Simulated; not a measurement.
U II, 91 electrons, occupied as [Rn] 5f4 7s0.5 7p0.5 (fractional occupations, a model configuration).

Calculated with a radial shooting solver on a logarithmic mesh with Libxc functionals: scalar-relativistic Kohn-Sham, r2SCAN, spin-unpolarised, spherical densities, finite nucleus; meta-GGA in the generalised Kohn-Sham scheme; Fermi nuclear charge, rms radius 5.8571 fm.

Energy parts (eV):
part                       energy
total                  -760949.69
kinetic                 893712.37
electron-nucleus      -1924820.00
Hartree                 283003.88
exchange-correlation    -12845.95

Orbitals (lengths in bohr, moments of r in powers of bohr):
| orbital | occ. | eigenvalue (eV) | <r> | <r^2> |
|---|---|---|---|---|
| 1s | 2 | -116053.9 | 0.01366 | 0.0002620 |
| 2s | 2 | -21739.21 | 0.05732 | 0.003912 |
| 2p | 6 | -18070.78 | 0.05340 | 0.003497 |
| 3s | 2 | -5505.706 | 0.1478 | 0.02502 |
| 3p | 6 | -4483.457 | 0.1520 | 0.02684 |
| 3d | 10 | -3591.659 | 0.1384 | 0.02238 |
| 4s | 2 | -1413.578 | 0.3202 | 0.1156 |
| 4p | 6 | -1078.398 | 0.3445 | 0.1347 |
| 4d | 10 | -738.3882 | 0.3578 | 0.1473 |
| 4f | 14 | -378.5659 | 0.3547 | 0.1474 |
| 5s | 2 | -316.9993 | 0.6694 | 0.5006 |
| 5p | 6 | -213.8085 | 0.7528 | 0.6357 |
| 5d | 10 | -103.7185 | 0.8862 | 0.8930 |
| 6s | 2 | -53.0061 | 1.494 | 2.494 |
| 6p | 6 | -28.6646 | 1.840 | 3.810 |
| 7s | 0.5 | -8.7863 | 3.977 | 17.73 |
| 5f | 4 | -6.9699 | 1.582 | 3.238 |
| 7p | 0.5 | -5.2820 | 5.286 | 31.10 |

The highest occupied level is 7p at -5.282 eV. The electron density at the nucleus is 6.763e+06 e/bohr^3 (large components only). Summed over all electrons, <r^2> = 84.00 bohr^2, which gives a Langevin (diamagnetic) susceptibility term of -66.5 x 10^-6 cm^3/mol.

Timing: the run behind this needed 0.19 s on one thread (processor not recorded).
